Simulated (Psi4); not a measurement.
Here is a job for Psi4.
```
memory 2 GB

molecule mol {
0 1
  O    -1.016135   -0.435064    0.000080
  C    -0.001727    0.412940   -0.007311
  O     1.152871    0.114081    0.006617
  H    -0.699045   -1.354439    0.018703
  H    -0.384483    1.444668   -0.028412
}

set basis def2-svp
set reference rhf

energy('mp4')
print_variables()
```

Question: Give the nuclear repulsion energy at the level MP4/def2-SVP (Psi4).

Answer: 70.7469 Eh

Question: What is the computed MP2 correlation energy (MP4/def2-SVP)?

Answer: -0.5034 Eh

Question: Estimate the number of basis functions that MP4/def2-SVP returns for this input.

Answer: 52

Question: What total energy does MP4/def2-SVP give?

Answer: -189.1530 Eh
